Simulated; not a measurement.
Reactions of C3H5AlO, SMILES `C1=[CH][AlH][CH2]O1`.

Program: an electronic-structure code. Geometries: PBE0-D4/def2-TZVP. ΔE: electronic, gas phase. CCSD(T)/CBS adds triple-zeta CCSD(T) − MP2 to the extrapolated MP2 energy (def2 sets, frozen cores). This one scheme is used for every species, atoms too. DFT in def2-TZVPP. No spin–orbit coupling; open shells (•) take unrestricted orbitals. Spin–orbit coupling would lower the free atoms: a little for Al, C, O. One conformer a species, not always the lowest.

```json
{"reaction": "`C1=[CH][AlH][CH2]O1` → `C#C[O][AlH][CH3]`", "CCSD/CBS(def2) (kJ/mol)": "-44", "MP2/CBS(def2) (kJ/mol)": "-47", "PBE-D4 (kJ/mol)": "-13"}
{"reaction": "`C1=[CH][AlH][CH2]O1` → `C=[C]1[O][Al]1[CH3]`", "CCSD/CBS(def2) (kJ/mol)": "-30", "MP2/CBS(def2) (kJ/mol)": "-39", "PBE-D4 (kJ/mol)": "-29"}
{"reaction": "`C1=[CH][AlH][CH2]O1` → `C[C]1=[C](O)[AlH]1`", "CCSD/CBS(def2) (kJ/mol)": "81", "MP2/CBS(def2) (kJ/mol)": "74", "PBE-D4 (kJ/mol)": "78"}
{"reaction": "`C1=[CH][AlH][CH2]O1` → Al• + 3 C• + 5 H• + O•", "CCSD/CBS(def2) (kJ/mol)": "3835", "MP2/CBS(def2) (kJ/mol)": "3998", "PBE-D4 (kJ/mol)": "4029"}
```

Question: Give the CCSD(T)/CBS values in the same order. (Best estimate.)

Answer: the program gave: -38, -32, 80, 3907 kJ/mol.

Largest T1 diagnostic: 0.018, for Al•.

Wall-clock times of runs on species here (10 atoms): PBE-D4/def2-TZVPP single point (4 runs), 2.7 to 4.4 s each; CCSD(T)/def2-TZVPP single point (4 runs), 2.6 to 9.8 min each. They ran on 2 threads of Arm Neoverse V1 or Intel Xeon 6975P-C. The hosts were shared, and the program was a development build.
